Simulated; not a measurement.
Species: the hafnium ion Hf3+. Configuration: [Xe] 4f14 5d1 (the NIST ground configuration). Calculated with a radial shooting solver on a logarithmic mesh with Libxc functionals: scalar-relativistic Kohn-Sham, PBEsol, spin-polarised, spherical densities, point nucleus; open shells are filled with parallel spins first (spin-orbit coupling, left out, can overturn this in heavy ions).

Radial electron density D(r) = 4 pi r^2 rho(r):

| r (bohr) | D(r) (e/bohr) | spin D(r) |
|---|---|---|
| 0.001266 | 9.823 | -0.0000379 |
| 0.001703 | 15.25 | -0.0000584 |
| 0.002308 | 23.42 | -0.0000891 |
| 0.003103 | 34.52 | -0.000130 |
| 0.004205 | 49.34 | -0.000184 |
| 0.005653 | 66.20 | -0.000246 |
| 0.007601 | 82.84 | -0.000314 |
| 0.0103 | 95.04 | -0.000392 |
| 0.01385 | 97.73 | -0.000508 |
| 0.01877 | 91.58 | -0.000737 |
| 0.02524 | 86.82 | -0.00102 |
| 0.0342 | 97.62 | -0.000612 |
| 0.04598 | 121.4 | 0.00306 |
| 0.06182 | 131.0 | 0.0143 |
| 0.08378 | 111.5 | 0.0339 |
| 0.1126 | 101.4 | 0.0458 |
| 0.1527 | 118.2 | 0.0254 |
| 0.2053 | 102.3 | -0.0119 |
| 0.2782 | 62.41 | 0.00202 |
| 0.374 | 66.05 | 0.0583 |
| 0.5028 | 65.98 | 0.0311 |
| 0.6815 | 37.27 | -0.0287 |
| 0.9162 | 19.62 | 0.142 |
| 1.242 | 11.93 | 0.507 |
| 1.669 | 5.248 | 0.644 |
| 2.263 | 1.301 | 0.414 |
| 3.042 | 0.2177 | 0.143 |
| 4.09 | 0.02564 | 0.0236 |
| 5.543 | 0.001276 | 0.00126 |

D(r) has 4 maxima, at r = 0.0129, 0.0585, 0.163, 0.435 bohr, and minima at 0.0248, 0.106, 0.309 bohr, inside which lie 1.91, 11.06, 29.81 electrons.

Cost: the calculation behind this took 0.36 s of wall time on one thread (processor not recorded).
